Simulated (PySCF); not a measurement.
Level of theory: core-valence-separated Tamm–Dancoff BHandHLYP/aug-pcX-1 (pcseg-1 on H) in PySCF, non-relativistic, gas phase, PBE0-D3(BJ)/def2-SVP geometry. BHandHLYP without relativity tends to put these K edges a few eV too low, so spacings mean more than positions.

Main lines of an unknown, eV (oscillator strength): C K: 283.0 (0.078), 283.1 (0.042), 285.8 (0.012), 286.1 (0.027), 286.2 (0.010); F K: 685.4 (0.032), 686.3 (0.003), 686.9 (0.005). Listed: the first five lines at most of each edge with a tenth or more of its strongest line's intensity; roots within 0.03 eV on the same or equivalent atoms are summed. Only the lowest roots were sought, and the top ones are left out.

Question: Which candidate gives them?
A. `CC[C@H](F)C1=CC1`
B. `C=C1CC[C@@H]1CF`
C. `F[C@H]1CC12CCC2`
D. `C(=C\C)(/CF)C=C`

Answer: A. 

- `CC[C@H](F)C1=CC1`: C K: 283.0 (0.078), 283.1 (0.042), 285.8 (0.012), 286.1 (0.027), 286.2 (0.010); F K: 685.4 (0.032), 686.3 (0.003), 686.9 (0.005). First C line listed at 283.0 eV, hole on the fully substituted alkene carbon (1s→π*); first F line listed at 685.4 eV, hole on the alkyl fluorine.
- `F[C@H]1CC12CCC2`: C K: 285.6 (0.010), 285.6 (0.014), 285.7 (0.012), 285.8 (0.014), 285.9 (0.018); F K: 685.6 (0.026), 686.7 (0.010), 687.2 (0.003), 687.3 (0.003), 687.8 (0.004). First C line listed at 285.6 eV, hole on the four-membered-ring carbon; first F line listed at 685.6 eV, hole on the alkyl fluorine.
- `C=C1CC[C@@H]1CF`: C K: 282.6 (0.054), 282.7 (0.062), 285.2 (0.007), 285.4 (0.007), 285.5 (0.008); F K: 685.4 (0.025), 686.4 (0.007), 687.6 (0.006). First C line listed at 282.6 eV, hole on the terminal =CH2 carbon (1s→π*); first F line listed at 685.4 eV, hole on the alkyl fluorine.
- `C=C/C(=C\C)CF`: C K: 282.4 (0.055), 282.4 (0.062), 282.7 (0.053), 283.1 (0.053), 285.6 (0.007); F K: 685.5 (0.025), 686.7 (0.012), 687.3 (0.004), 687.8 (0.003), 688.0 (0.004). First C line listed at 282.4 eV, hole on the terminal =CH2 carbon (1s→π*); first F line listed at 685.5 eV, hole on the alkyl fluorine.

One conformer each; other structures than these candidates weren't tested.

Shape of the structure used: `[CH3:1][CH2:2][C@H:3]([F:4])[C:5]1=[CH:6][CH2:7]1`: C1–C2–C3–F4 -170°, C2–C3–C5–C6 121°.

Timing: 4 timed runs behind this (inputs of 16 atoms) needed 28 to 66 s of wall time each, on one thread of various Arm Neoverse and Intel Xeon processors (where recorded). Some hosts were shared with other jobs, which can slow a run.
